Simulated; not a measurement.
Mo3+, configuration [Ar] 3d10 4s2 4p5 4d3 5s1 (not the ground configuration). Calculated with a radial shooting solver on a logarithmic mesh with Libxc functionals: scalar-relativistic Kohn-Sham, B86b exchange with PBE correlation, spin-polarised, spherical densities, finite nucleus; open shells are filled with parallel spins first (spin-orbit coupling, left out, can overturn this in heavy ions); Fermi nuclear charge, rms radius 4.4091 fm.

Local quantities along the radius. ELF = 1/(1 + alpha^2) is the electron localisation function; alpha = (tau - tau_W)/tau_unif compares the Pauli kinetic energy density with that of the uniform gas (summed over spins); -r V(r) is the screened charge that the Kohn-Sham potential of spin up presents (atomic units); r v_xc is r times the local exchange-correlation potential of spin up (hartree bohr); s = |grad rho|/(2 (3 pi^2)^(1/3) rho^(4/3)) is the reduced gradient. tau is taken from the large components.

r (bohr),ELF,alpha,-r V(r),r v_xc,s
0.002774,0.999,0.02301,41.51,-0.1436,0.5161
0.00367,0.999,0.02505,41.33,-0.1709,0.4958
0.004856,0.999,0.02843,41.10,-0.2053,0.4868
0.006425,0.999,0.03398,40.79,-0.2470,0.4887
0.00857,0.998,0.04369,40.38,-0.2975,0.5025
0.01134,0.996,0.06068,39.86,-0.3524,0.5292
0.015,0.991,0.09361,39.19,-0.4095,0.5713
0.01985,0.974,0.1641,38.34,-0.4627,0.6309
0.02627,0.902,0.3300,37.28,-0.5044,0.7015
0.03475,0.658,0.7206,35.97,-0.5303,0.7415
0.04598,0.357,1.343,34.38,-0.5448,0.6390
0.06084,0.338,1.401,32.48,-0.5906,0.3897
0.0805,0.586,0.8410,30.33,-0.7339,0.2861
0.1065,0.765,0.5545,27.84,-0.8590,0.3764
0.1409,0.688,0.6741,25.02,-0.8927,0.5310
0.1865,0.346,1.374,21.95,-0.8496,0.5355
0.2487,0.368,1.310,18.69,-0.9360,0.2420
0.3291,0.705,0.6465,15.58,-1.155,0.2684
0.4354,0.766,0.5532,12.65,-1.188,0.5040
0.5761,0.450,1.105,10.14,-1.010,0.7900
0.7622,0.208,1.949,8.088,-0.8725,0.5410
1.009,0.649,0.7359,6.652,-1.122,0.3817
1.334,0.708,0.6423,5.409,-1.144,0.6805
1.766,0.437,1.134,4.525,-0.9901,1.050
2.336,0.320,1.457,4.011,-0.8273,1.352
3.091,0.427,1.158,3.671,-0.6285,2.115
4.09,0.437,1.135,3.488,-0.4825,4.690
5.411,0.187,2.083,3.311,-0.3108,14.60
7.16,0.013,8.859,3.130,-0.1295,68.92

On this mesh the ELF has minima near r = 0.053, 0.22, 0.76, 2.3 bohr, which separate the shells, and maxima near 0.11 (0.76), 0.38 (0.77), 1.2 (0.74), 3.6 (0.46).

Time and hardware: the calculation behind this took 0.28 s of wall time on one thread (processor not recorded).
